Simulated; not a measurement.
# What each rung costs, and what it gives

Saddle point of CH₇BN₂, closed shell (CH₇BN₂ ([CH3][B]([NH2])[NH2]) → CH₄BN ([CH3][B][NH]) + NH₃ (still joined by a long B–N bond); bonds formed: N2–H4; bonds broken: N3–H4; bonds weakened to dative contacts: B1–N2), PBE0-D4/def2-TZVP structure:

```csv
atom,x (Å),y (Å),z (Å)
B1,-0.1113,-0.1766,0.1792
N2,1.4572,0.0514,0.0833
N3,-0.0856,-1.1041,1.1751
H4,1.2480,-0.7889,0.9632
C5,-1.1515,0.5730,-0.7230
H6,1.9250,-0.2486,-0.7637
H7,1.8184,0.9559,0.3619
H8,-0.8662,-1.5745,1.6051
H9,-2.1777,0.2806,-0.4935
H10,-0.9775,0.3724,-1.7858
H11,-1.0789,1.6593,-0.6019
```

Barriers are electronic and count from the start structure reached by relaxing down the imaginary mode.

Program: an electronic-structure code. Basis: as named in each row. Cores are frozen in the correlated methods. B3LYP uses VWN-RPA correlation. Extrapolation: Hartree–Fock as exp(−7.88 √X), correlation as X^−2.97.

Times are rough, for one single point on 4 threads of a shared host (Intel Xeon).

The estimate by CCSD(T) at an estimated basis limit (MP2 extrapolated from triple and quadruple zeta, plus CCSD(T) − MP2 in triple zeta) is 59.12 kcal/mol.

```
      method       basis  time (s)  barrier (kcal/mol)  method less estimate
          HF      STO-3G   under 1               83.54                 24.42
      PBE-D4      STO-3G   under 1               49.89                 -9.23
       SPW92    def2-SVP   under 1               46.87                -12.26
    B3LYP-D4       6-31G         1               59.08                 -0.05
      PBE-D4    def2-SVP         1               49.87                 -9.26
     PBE0-D4    def2-SVP         2               54.99                 -4.14
       SPW92  def2-TZVPP         2               49.84                 -9.28
     BLYP-D4  def2-TZVPP         3               55.23                 -3.89
      PBE-D4  def2-TZVPP         3               52.52                 -6.60
    B3LYP-D4  def2-TZVPP         4               58.87                 -0.26
     wB97M-V    def2-SVP         4               56.15                 -2.97
    BHLYP-D4  def2-TZVPP         4               64.36                  5.23
   r2SCAN-D4  def2-TZVPP         4               56.83                 -2.29
     PBE0-D4  def2-TZVPP         4               57.21                 -1.92
  r2SCAN0-D4  def2-TZVPP         4               59.82                  0.70
CAM-B3LYP-D4  def2-TZVPP         4               60.28                  1.16
     CCSD(T)    def2-SVP         5               56.83                 -2.29
      B2PLYP  def2-TZVPP         7               58.82                 -0.30
    PBE-QIDH  def2-TZVPP         8               59.36                  0.24
     wB97M-V  def2-TZVPP         8               58.94                 -0.18
     wB97X-V  def2-TZVPP         8               60.03                  0.90
      B97M-V  def2-TZVPP         9               59.70                  0.57
  RPA on PBE  def2-TZVPP        10               57.30                 -1.83
         MP2  def2-QZVPP        28               57.86                 -1.26
     CCSD(T)  def2-TZVPP        72               58.53                 -0.59
```

All methods are single points on the PBE0-D4 structures.

T1 diagnostic: at most 0.014.

Labels in which every atom is bracketed show which atoms are joined, not bond orders.
